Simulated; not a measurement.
`OB[NH][AlH2]` + `C[O][GeH3]` → `C[O][GeH2][AlH2]` + `NBO`  (formal exchange of groups at the Al–N bond)

Program: an electronic-structure code. Geometries: PBE0-D4/def2-TZVP. ΔE: electronic, gas phase. CCSD(T)/CBS adds triple-zeta CCSD(T) − MP2 to the extrapolated MP2 energy (def2 sets, frozen cores). This one scheme is used for every species. DFT in def2-TZVPP. For Ge outer-core shells are correlated without core-valence functions, which leaves a few kJ/mol of doubt a bond. Scalar relativity is left out up to krypton. One conformer a species, not always the lowest.

```tsv
species	PBE energy (Eh)
`OB[NH][AlH2]`	-400.11028
`C[O][GeH3]`	-2193.52168
`C[O][GeH2][AlH2]`	-2436.41120
`NBO`	-157.20138
```

(1) Work out ΔE.

Largest T1 diagnostic among the species: 0.012.

## Answers

(1) ΔE = (-2436.41120) + (-157.20138) − (-400.11028) − (-2193.52168) = 0.01938 Eh = +50.9 kJ/mol. CCSD(T)/CBS gives +67.5 kJ/mol.

From PBE to PBE0 (25 % exact exchange), in def2-TZVPP and without D4, ΔE moves by +4.0 kJ/mol.

Wall-clock times of runs on species here: PBE0-D4/def2-TZVP vibrational analysis (3 runs), 62 s to 1.8 min each. They ran on 2 threads of Arm Neoverse V2 (where recorded). Some shared hosts; development build.
